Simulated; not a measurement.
The gradient vanishes at this geometry of Ge2H6, reached from a start meant as digermane, here in pieces GeH3 + GeH3 (point group D2h).

```xyz
8

Ge    -1.6912     0.0003     0.0000
Ge     1.6912    -0.0003     0.0000
H     -3.2170    -0.0001     0.0000
H     -1.0078     1.3422     0.0000
H     -1.0070    -1.3411     0.0000
H      3.2170     0.0001     0.0000
H      1.0078    -1.3422     0.0000
H      1.0070     1.3411     0.0000
```
Charge 0, spin multiplicity 1.

Problem. Minimum or saddle, according to PBE0/def2-TZVP, restricted?

Solution. Saddle of order 4, 730i, 598i, 300i, 249i cm⁻¹. Vibrational wavenumbers (cm⁻¹): 730i, 598i, 300i, 249i, 112, 205 (the lowest ones). The lowest imaginary mode moves mainly H8, H5, H4, H7. Stepping along it and relaxing lowers the energy by 408.7 kJ/mol: it rearranges (formed Ge1–Ge2), SMILES [GeH3][GeH3], and the point group is then D3d (minimum).
